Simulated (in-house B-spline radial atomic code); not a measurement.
Orbital energies and mean radii along the 83-electron series, configuration 1s2 2s2 2p6 3s2 3p6 3d10 4s2 4p6 4d10 4f14 5s2 5p6 5d10 6s2 6p1/2(2) 6p3/2(1). The effective charge is n√(-2ε), a non-relativistic measure. Computed with a B-spline radial code for spherical atoms: Dirac-Hartree-Fock, jj configuration that fills j = l - 1/2 first, finite nuclei.

```csv
ion,Z,energy of 5d5/2 (Eh),mean radius of 5d5/2 (bohr),energy of 5p1/2 (Eh),mean radius of 5p1/2 (bohr),energy of 5p3/2 (Eh),mean radius of 5p3/2 (bohr),energy of 6p3/2 (Eh),mean radius of 6p3/2 (bohr),effective charge of 5d5/2
Bi,83,-1.2427,1.2431,-4.8863,0.89477,-3.9472,0.98058,-0.24988,3.2466,7.8827
Po+,84,?,?,?,?,?,?,?,?,?
At2+,85,?,?,?,?,?,?,?,?,?
Rn3+,86,?,?,?,?,?,?,?,?,?
Fr4+,87,-3.888,1.0373,-8.5692,0.79423,-7.2061,0.87347,-1.8478,2.0826,13.943
Ra5+,88,-4.7005,0.99845,-9.6669,0.77226,-8.1774,0.85014,-2.3586,1.9515,15.33
Ac6+,89,-5.5653,0.96305,-10.828,0.75138,-9.203,0.82803,-2.9083,1.8418,16.681
Th7+,90,-6.4806,0.9306,-12.051,0.73151,-10.281,0.80705,-3.4954,1.7477,18.001
Pa8+,91,-7.4448,0.9007,-13.335,0.71258,-11.41,0.78713,-4.1187,1.6655,19.294
U9+,92,-8.4568,0.87301,-14.678,0.69452,-12.589,0.76819,-4.7774,1.5929,20.563
```

(1) Fill in the row of Po+.

(2) Fill in the row of At2+.

(3) Fill in the row of Rn3+.

(4) How does the screening of 5d5/2 change?

Answers

(1) energy of 5d5/2 (Eh): -1.7986; mean radius of 5d5/2 (bohr): 1.1821; energy of 5p1/2 (Eh): -5.6866; mean radius of 5p1/2 (bohr): 0.86754; energy of 5p3/2 (Eh): -4.6529; mean radius of 5p3/2 (bohr): 0.95156; energy of 6p3/2 (Eh): -0.57276; mean radius of 6p3/2 (bohr): 2.7485; effective charge of 5d5/2: 9.4831.

(2) energy of 5d5/2 (Eh): -2.4319; mean radius of 5d5/2 (bohr): 1.1282; energy of 5p1/2 (Eh): -6.5742; mean radius of 5p1/2 (bohr): 0.84178; energy of 5p3/2 (Eh): -5.4386; mean radius of 5p3/2 (bohr): 0.9241; energy of 6p3/2 (Eh): -0.95128; mean radius of 6p3/2 (bohr): 2.4535; effective charge of 5d5/2: 11.027.

(3) energy of 5d5/2 (Eh): -3.1305; mean radius of 5d5/2 (bohr): 1.0803; energy of 5p1/2 (Eh): -7.5371; mean radius of 5p1/2 (bohr): 0.81738; energy of 5p3/2 (Eh): -6.2919; mean radius of 5p3/2 (bohr): 0.89809; energy of 6p3/2 (Eh): -1.3777; mean radius of 6p3/2 (bohr): 2.2441; effective charge of 5d5/2: 12.511.

(4) Z less the effective charge goes from 75.12 at Z = 83 to 71.44 at Z = 92; as the effective charge is taken from the energy by the non-relativistic formula, relativistic binding enters this too.

Timing: 10 timed runs behind this took 1.2 to 1.9 s of wall time each (median 1.5 s), on one thread (processor not recorded).
